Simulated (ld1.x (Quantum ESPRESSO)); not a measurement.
**holmium TM: all-electron and pseudo phase curves**

* Element: Ho (Z = 67)
* Generator: ld1.x (Quantum ESPRESSO) 7.5
* Type: norm-conserving Troullier–Martins (Kleinman–Bylander form)
* Functional: PBE
* Relativity: scalar-relativistic
* Frozen core: [Kr] 4d10
* Valence charge: 21
* Reference configuration: 4f11 5s2 5p6 5d0 6s2 6p0
* Partial waves: 5p (bound): rc 1.85 bohr; 5d (bound, empty): rc 3.00 bohr; 4f (bound): rc 1.35 bohr; 5s (bound): rc 1.35 bohr
* Local potential: the s channel
* Core correction: none

Occupied shells without a wave of their own: 6s. They enter only through the test configuration that unscreens the potential.

The phase is arctan(r·u′/u) with u = r·R(r), unwrapped; energies in Ry, scanned from -6 to 5 Ry. A pole is an energy at which the radial function vanishes at the test radius. The pseudo phase is shifted by a multiple of π to meet the all-electron one at the reference energy, and phase errors are pseudo minus all-electron; the curves can meet again beyond the range given. Levels narrower than the energy grid can be missing from the lists of poles.

```json
{"channel": "s", "radius (bohr)": "3.24", "reference energy (Ry)": "-3.70", "poles, all-electron": "-3.69, 1.47", "poles, pseudo": "-3.69, 1.42", "unbroken range about the reference energy with phases within 0.05 rad": "below 3.3", "phase error 1 Ry above the reference energy (rad)": "-0.000"}
{"channel": "p", "radius (bohr)": "3.24", "reference energy (Ry)": "-1.90", "poles, all-electron": "-1.84, 2.60", "poles, pseudo": "-1.84, 2.54", "unbroken range about the reference energy with phases within 0.05 rad": "below 4.6", "phase error 1 Ry above the reference energy (rad)": "-0.001"}
{"channel": "d", "radius (bohr)": "3.24", "reference energy (Ry)": "-0.08", "poles, all-electron": "0.48, 4.65", "poles, pseudo": "0.48, 4.73", "unbroken range about the reference energy with phases within 0.05 rad": "below 2.0", "phase error 1 Ry above the reference energy (rad)": "+0.002"}
{"channel": "f", "radius (bohr)": "3.24", "reference energy (Ry)": "-0.23", "poles, all-electron": "-0.21, 2.92", "poles, pseudo": "-0.21, 3.00", "unbroken range about the reference energy with phases within 0.05 rad": "below 4.1", "phase error 1 Ry above the reference energy (rad)": "+0.005"}
```

Phases in the s channel:

```tsv
E (Ry)	all-electron	pseudo
-6.00	1.436	1.436
-5.74	1.433	1.433
-5.48	1.429	1.429
-5.22	1.424	1.424
-4.96	1.419	1.419
-4.70	1.414	1.414
-4.44	1.407	1.407
-4.18	1.398	1.398
-3.92	1.381	1.381
-3.66	-1.672	-1.672
-3.40	-1.743	-1.743
-3.14	-1.758	-1.758
-2.88	-1.772	-1.772
-2.62	-1.786	-1.786
-2.36	-1.802	-1.802
-2.10	-1.822	-1.823
-1.84	-1.848	-1.848
-1.58	-1.881	-1.881
-1.32	-1.928	-1.928
-1.06	-1.998	-2.000
-0.80	-2.117	-2.120
-0.54	-2.353	-2.364
-0.28	-2.906	-2.937
-0.02	-3.763	-3.797
0.24	-4.244	-4.262
0.50	-4.453	-4.465
0.76	-4.564	-4.573
1.02	-4.634	-4.641
1.28	-4.683	-4.690
1.54	-4.721	-4.729
1.80	-4.755	-4.763
2.06	-4.785	-4.795
2.32	-4.816	-4.828
2.58	-4.850	-4.864
2.84	-4.889	-4.910
3.10	-4.940	-4.971
3.36	-5.012	-5.066
3.62	-5.130	-5.239
3.88	-5.362	-5.632
4.14	-5.907	-6.489
4.40	-6.785	-7.170
4.66	-7.279	-7.449
4.92	-7.490	-7.580
```

The calculation behind this needed 1.7 s on one thread (processor not recorded).
